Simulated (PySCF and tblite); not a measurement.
Results of a calculation; reference values are marked as such.
2 E/Z isomers of C₄H₈O₂S, numbered alike:

| isomer | SMILES | descriptors (one enantiomer) |
| --- | --- | --- |
| A | [CH3:1][O:2]/[CH:3]=[CH:4]\[S@:5]([CH3:6])=[O:7] | 5S, 3=4 Z |
| B | [CH3:1][O:2]/[CH:3]=[CH:4]/[S@:5]([CH3:6])=[O:7] | 5S, 3=4 E |

Protocol: conformer search, at most 6 conformers an isomer, GFN2-xTB geometries, energies B3LYP/def2-SVP (IEF-PCM, methanol) (D3(BJ) added where defined), weights at 298.15 K with GFN2-xTB thermal terms. Programs: PySCF with density fitting and tblite.

(1) Rank the isomers by free energy at 298.15 K.

(2) If they could interconvert freely, what would the mixture hold (chiral isomers as racemates)?

The minima are those of GFN2-xTB; planar forms about aryl–S or allylic bonds may be saddles in DFT.

Results:

(1) 
| isomer | ΔG (kcal/mol) | ΔE, lowest conformer | conformers | largest weight % | rms dipole (D) |
| --- | --- | --- | --- | --- | --- |
| B | 0.0 | 0.0 | 3 | 85 | 5.50 |
| A | 2.6 | 3.2 | 3 | 91 | 7.05 |

ΔG is for one enantiomer.

(2) B 99 %, A 1 %. A racemate gains RT ln 2.

Time and hardware: the run behind this (15 atoms in its input) took 5 min on one thread of Arm Neoverse V2, with a peak memory of 0.92 GiB. The host was shared, so the time is rough.
